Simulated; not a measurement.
Problem. Species: Ac+. Configuration: [Rn] 7s2. Calculated with a radial shooting solver on a logarithmic mesh with Libxc functionals: Dirac Kohn-Sham, exchange-only PBE, spin-unpolarised, spherical densities, point nucleus. Some entries of the table are withheld. Estimate them.

| orbital | occ. | eigenvalue (eV) | <r^2> (bohr^2) | <1/r> (bohr^-1) |
|---|---|---|---|---|
| 1s1/2 | 2 | -106898.5 | 0.0002867 | 116.1 |
| 2s1/2 | 2 | -19717.23 | 0.004250 | 29.12 |
| 2p1/2 | 2 | -18987.81 | 0.002950 | 29.01 |
| 2p3/2 | 4 | -15736.24 | 0.004120 | 21.93 |
| 3s1/2 | 2 | -4919.649 | 0.02749 | 10.62 |
| 3p1/2 | 2 | -4589.518 | 0.02479 | 10.52 |
| 3p3/2 | 4 | -3847.023 | 0.03097 | 8.649 |
| 3d3/2 | 4 | -3319.759 | 0.02335 | 8.552 |
| 3d5/2 | 6 | -3166.660 | 0.02500 | 8.163 |
| 4s1/2 | 2 | -1226.135 | 0.1287 | (1) |
| 4p1/2 | 2 | -1079.181 | (2) | 4.427 |
| 4p3/2 | 4 | -888.9728 | (3) | 3.784 |
| 4d3/2 | 4 | -653.5947 | 0.1587 | 3.600 |
| 4d5/2 | 6 | -618.3563 | 0.1680 | 3.464 |
| 4f5/2 | 6 | -309.8948 | 0.1666 | 3.180 |
| 4f7/2 | 8 | -301.0205 | 0.1714 | 3.128 |
| 5s1/2 | 2 | -267.2928 | 0.5712 | 1.983 |
| 5p1/2 | 2 | -212.0598 | 0.6285 | 1.868 |
| 5p3/2 | 4 | -169.3841 | 0.7703 | 1.633 |
| 5d3/2 | 4 | -89.1201 | 1.017 | 1.402 |
| 5d5/2 | 6 | -82.9527 | 1.082 | 1.352 |
| 6s1/2 | 2 | -46.2348 | 2.861 | 0.8264 |
| 6p1/2 | 2 | -30.9069 | 3.650 | 0.7261 |
| 6p3/2 | 4 | -24.1182 | 4.656 | 0.6322 |
| 7s1/2 | 2 | -8.5496 | 18.09 | 0.3138 |
| 6d3/2 | 0 | -7.6185 | 11.24 | 0.4099 |
| 6d5/2 | 0 | -7.1503 | 12.25 | 0.3918 |
| 7p1/2 | 0 | -5.6328 | 27.54 | 0.2524 |
| 7p3/2 | 0 | -4.8662 | 34.26 | 0.2245 |

Solution. 
(1) 4s1/2 <1/r> (bohr^-1): 4.541
(2) 4p1/2 <r^2> (bohr^2): 0.1290
(3) 4p3/2 <r^2> (bohr^2): 0.1576

The calculation behind this took 0.33 s on one thread (processor not recorded).
